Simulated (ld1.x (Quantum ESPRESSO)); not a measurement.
PBE RRKJ dataset for Np, fully relativistic all-electron reference.

* Element: neptunium
* Generator: ld1.x (Quantum ESPRESSO) 7.5
* Type: norm-conserving RRKJ (Kleinman–Bylander form)
* Functional: PBE
* Relativity: fully relativistic
* Frozen core: [Xe] 4f14 5d10
* Valence charge: 15
* Reference configuration: 5f3 6s2 6p6 6d2 7s2 7p0
* Partial waves: 6s (bound): rc 2.00 bohr; 6d (bound): rc 2.50 bohr; 5f (bound): rc 2.02 bohr; 6p (bound): rc 1.70 bohr
* Local potential: the p channel
* Core correction: none
* rho0: 0.005

Open shells are filled in proportion to 2j + 1 (rel_dist='average').

Occupied shells without a wave of their own: 7s. They enter only through the test configuration that unscreens the potential.

Poles of the logarithmic derivatives, all-electron (AE) and pseudo (PS). s: poles at -3.7, 3.7 (AE) and -3.7, 3.2 (PS) Ry. p1/2: poles at -2.2 (AE) and -1.5 (PS) Ry. p3/2: poles at -1.2 (AE) and -1.5 (PS) Ry. d3/2: poles at 1.2 (AE) and 1.1 (PS) Ry. d5/2: poles at 1.4 (AE) and 1.3 (PS) Ry. f5/2: poles at -0.4, 4.9 (AE) and -0.4 (PS) Ry. f7/2: poles at -0.3, 4.9 (AE) and -0.3 (PS) Ry. Test radius 2.71 bohr.

* Largest excitation error: -300 meV (all-electron minus pseudo) for 5f4 6s2 6p6 6d1 7s0 7p0, out of 7 test configurations

An occupied level of the Bessel-basis test differs from the generator's by 1.17 Ry, so cutoffs and ghosts were not judged. The potential misses its own reference levels by up to 7.2 eV, so it is not fit for use.

Time and hardware: the calculation behind this took 3.5 s (wall time) on one thread (processor not recorded).
